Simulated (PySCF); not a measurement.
Ionisation energy of Bh⁸²⁺ by level of theory

Bh⁸²⁺ [Ar] 3d7 [3d3/2^4 3d5/2^3, M_J = 9/2] → Bh⁸³⁺ [Ar] 3d6 [3d3/2^4 3d5/2^2, M_J = 4], as a difference of total energies. Computed with PySCF 2.14 in an even-tempered Gaussian basis (14 s from 35 bohr⁻², ratio 2.8; 13 p from 45 bohr⁻², ratio 2.8; 8 d from 45 bohr⁻², ratio 2.8; 3 f from 150 bohr⁻², ratio 3), with the two-component X2C-1e Hamiltonian. Correlated levels: [Ne] frozen; the 58 highest virtual spinors dropped. "Screened" scales the spin-orbit matrix elements by Boettger's factors to mimic the two-electron term; Breit and QED terms are absent.

```tsv
method	ionisation energy (eV)
GHF (spin-free)	11715.2
GMP2 (spin-free)	11716.3
GHF (screened spin-orbit)	11568.1
GMP2 (screened spin-orbit)	11568.3
```

Breit and QED terms and the two-electron picture change are absent.

The spin-free rows relax to the high-spin LS determinant and lack the spin-orbit shift.

The labels give the starting determinants; with spin-orbit coupling the two ends relaxed to ⟨J²⟩ = 24.75, ⟨L²⟩ = 17.06, ⟨S²⟩ = 2.63 and ⟨J²⟩ = 20.00, ⟨L²⟩ = 14.36, ⟨S²⟩ = 2.85.

For comparison: 11560 ± 170 eV (theoretical estimate listed by NIST; NIST Atomic Spectra Database, ionization energies).
